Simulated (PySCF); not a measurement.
Isomers of C8H13ClSi.

All values: PBE0/pcSseg-1 (PySCF) at GFN2-xTB geometries, gas phase, one conformer each.

Task: Rank by HOMO–LUMO gap, highest first.
A. `[CH:1]#[C:2][SiH2:3][C@@H:4]1[CH2:5][CH2:6][CH2:7][CH2:8][C@H:9]1[Cl:10]` with C2–Si3–C4–C5 -62°, Si3–C4–C5–C6 -71°, C4–C5–C6–C7 -57°, C5–C6–C7–C8 57°, C6–C7–C8–C9 -56°
B. `[Cl:1][CH2:2][SiH2:3][C:4]1=[CH:5][C@@H:6]1[CH:7]1[CH2:8][CH2:9][CH2:10]1` with Cl1–C2–Si3–C4 180°, C2–Si3–C4–C5 -126°, C5–C6–C7–C8 -29°, C4–C5–C6–C7 105°, C6–C7–C8–C9 -128°, C7–C8–C9–C10 10°, C8–C9–C10–C7 -10°
C. `[CH2:1]=[CH:2][CH2:3][C@@H:4]1[CH:5]=[CH:6][C@@H:7]([Cl:8])[C@H:9]1[SiH3:10]` with C1–C2–C3–C4 124°, C2–C3–C4–C5 58°, C3–C4–C5–C6 -135°, C5–C6–C7–Cl8 -105°, C6–C7–C9–Si10 -146°, C3–C4–C9–C7 143°
D. `[CH2:1]=[CH:2][CH2:3][C@@H:4]1[CH:5]=[CH:6][CH2:7][CH2:8][Si@@H:9]1[Cl:10]` with C1–C2–C3–C4 110°, C2–C3–C4–C5 -174°, C3–C4–C5–C6 -136°, C5–C6–C7–C8 -26°, C6–C7–C8–Si9 52°, C7–C8–Si9–Cl10 65°

Result: A (7.88 eV), D (7.40 eV), C (7.15 eV), B (6.36 eV).

Task: Rank by the highest Hirshfeld charge on any atom, highest value first.
A. `[CH2:1]=[CH:2][CH2:3][C@@H:4]1[CH:5]=[CH:6][C@@H:7]([Cl:8])[C@H:9]1[SiH3:10]` with C1–C2–C3–C4 124°, C2–C3–C4–C5 58°, C3–C4–C5–C6 -135°, C5–C6–C7–Cl8 -105°, C6–C7–C9–Si10 -146°, C3–C4–C9–C7 143°
B. `[Cl:1][CH2:2][SiH2:3][C:4]1=[CH:5][C@@H:6]1[CH:7]1[CH2:8][CH2:9][CH2:10]1` with Cl1–C2–Si3–C4 180°, C2–Si3–C4–C5 -126°, C5–C6–C7–C8 -29°, C4–C5–C6–C7 105°, C6–C7–C8–C9 -128°, C7–C8–C9–C10 10°, C8–C9–C10–C7 -10°
C. `[CH2:1]=[CH:2][CH2:3][C@@H:4]1[CH:5]=[CH:6][CH2:7][CH2:8][Si@@H:9]1[Cl:10]` with C1–C2–C3–C4 110°, C2–C3–C4–C5 -174°, C3–C4–C5–C6 -136°, C5–C6–C7–C8 -26°, C6–C7–C8–Si9 52°, C7–C8–Si9–Cl10 65°

Result: C (+0.365 e), B (+0.344 e), A (+0.282 e).

Task: Rank by the highest IAO charge on any atom, lowest value first.
A. `[CH2:1]=[CH:2][CH2:3][C@@H:4]1[CH:5]=[CH:6][C@@H:7]([Cl:8])[C@H:9]1[SiH3:10]` with C1–C2–C3–C4 124°, C2–C3–C4–C5 58°, C3–C4–C5–C6 -135°, C5–C6–C7–Cl8 -105°, C6–C7–C9–Si10 -146°, C3–C4–C9–C7 143°
B. `[CH:1]#[C:2][SiH2:3][C@@H:4]1[CH2:5][CH2:6][CH2:7][CH2:8][C@H:9]1[Cl:10]` with C2–Si3–C4–C5 -62°, Si3–C4–C5–C6 -71°, C4–C5–C6–C7 -57°, C5–C6–C7–C8 57°, C6–C7–C8–C9 -56°
C. `[CH:1]#[C:2][C@@H:3]([CH2:4][CH3:5])[Si@@H:6]([Cl:7])[C:8](=[CH2:9])[CH3:10]` with C2–C3–C4–C5 -65°, C2–C3–Si6–Cl7 171°, C3–Si6–C8–C9 -110°
D. `[Cl:1][CH2:2][SiH2:3][C:4]1=[CH:5][C@@H:6]1[CH:7]1[CH2:8][CH2:9][CH2:10]1` with Cl1–C2–Si3–C4 180°, C2–Si3–C4–C5 -126°, C5–C6–C7–C8 -29°, C4–C5–C6–C7 105°, C6–C7–C8–C9 -128°, C7–C8–C9–C10 10°, C8–C9–C10–C7 -10°
E. `[CH2:1]=[CH:2][CH2:3][C@@H:4]1[CH:5]=[CH:6][CH2:7][CH2:8][Si@@H:9]1[Cl:10]` with C1–C2–C3–C4 110°, C2–C3–C4–C5 -174°, C3–C4–C5–C6 -136°, C5–C6–C7–C8 -26°, C6–C7–C8–Si9 52°, C7–C8–Si9–Cl10 65°

Result: A (+0.585 e), B (+0.754 e), D (+0.776 e), E (+0.913 e), C (+0.930 e).

All values together:

```json
{"SMILES": "ClC[SiH2]C1=C[C@@H]1C1CCC1", "μ (D)": "2.47", "HOMO (eV)": "-7.31", "LUMO (eV)": "-0.95", "lowest IAO charge (e)": "-0.525 (C)", "highest IAO charge (e)": "+0.776 (Si)", "lowest Hirshfeld charge (e)": "-0.124 (C)", "highest Hirshfeld charge (e)": "+0.344 (Si)"}
{"SMILES": "C#C[C@@H](CC)[Si@@H](Cl)C(=C)C", "μ (D)": "1.56", "HOMO (eV)": "-7.36", "LUMO (eV)": "-0.32", "lowest IAO charge (e)": "-0.419 (C)", "highest IAO charge (e)": "+0.930 (Si)", "lowest Hirshfeld charge (e)": "-0.120 (C)", "highest Hirshfeld charge (e)": "+0.369 (Si)"}
{"SMILES": "C=CC[C@@H]1C=C[C@@H](Cl)[C@H]1[SiH3]", "μ (D)": "2.31", "HOMO (eV)": "-7.54", "LUMO (eV)": "-0.39", "lowest IAO charge (e)": "-0.387 (C)", "highest IAO charge (e)": "+0.585 (Si)", "lowest Hirshfeld charge (e)": "-0.119 (C)", "highest Hirshfeld charge (e)": "+0.282 (Si)"}
{"SMILES": "C=CC[C@@H]1C=CCC[Si@@H]1Cl", "μ (D)": "1.69", "HOMO (eV)": "-7.13", "LUMO (eV)": "0.27", "lowest IAO charge (e)": "-0.545 (C)", "highest IAO charge (e)": "+0.913 (Si)", "lowest Hirshfeld charge (e)": "-0.163 (C)", "highest Hirshfeld charge (e)": "+0.365 (Si)"}
{"SMILES": "C#C[SiH2][C@@H]1CCCC[C@H]1Cl", "μ (D)": "1.80", "HOMO (eV)": "-8.03", "LUMO (eV)": "-0.15", "lowest IAO charge (e)": "-0.373 (C)", "highest IAO charge (e)": "+0.754 (Si)", "lowest Hirshfeld charge (e)": "-0.151 (C)", "highest Hirshfeld charge (e)": "+0.359 (Si)"}
```

Conformers: `[Cl:1][CH2:2][SiH2:3][C:4]1=[CH:5][C@@H:6]1[CH:7]1[CH2:8][CH2:9][CH2:10]1` with Cl1–C2–Si3–C4 180°, C2–Si3–C4–C5 -126°, C5–C6–C7–C8 -29°, C4–C5–C6–C7 105°, C6–C7–C8–C9 -128°, C7–C8–C9–C10 10°, C8–C9–C10–C7 -10°; `[CH:1]#[C:2][C@@H:3]([CH2:4][CH3:5])[Si@@H:6]([Cl:7])[C:8](=[CH2:9])[CH3:10]` with C2–C3–C4–C5 -65°, C2–C3–Si6–Cl7 171°, C3–Si6–C8–C9 -110°; `[CH2:1]=[CH:2][CH2:3][C@@H:4]1[CH:5]=[CH:6][C@@H:7]([Cl:8])[C@H:9]1[SiH3:10]` with C1–C2–C3–C4 124°, C2–C3–C4–C5 58°, C3–C4–C5–C6 -135°, C5–C6–C7–Cl8 -105°, C6–C7–C9–Si10 -146°, C3–C4–C9–C7 143°; `[CH2:1]=[CH:2][CH2:3][C@@H:4]1[CH:5]=[CH:6][CH2:7][CH2:8][Si@@H:9]1[Cl:10]` with C1–C2–C3–C4 110°, C2–C3–C4–C5 -174°, C3–C4–C5–C6 -136°, C5–C6–C7–C8 -26°, C6–C7–C8–Si9 52°, C7–C8–Si9–Cl10 65°; `[CH:1]#[C:2][SiH2:3][C@@H:4]1[CH2:5][CH2:6][CH2:7][CH2:8][C@H:9]1[Cl:10]` with C2–Si3–C4–C5 -62°, Si3–C4–C5–C6 -71°, C4–C5–C6–C7 -57°, C5–C6–C7–C8 57°, C6–C7–C8–C9 -56°.

Time and hardware: 5 timed runs behind this (PBE0/pcSseg-1 NMR shielding; inputs of 23 atoms) took 2 to 3.3 min of wall time each (median 2.2 min), on one thread of various AMD EPYC, Arm Neoverse and Intel Xeon processors. The hosts were shared with other jobs.
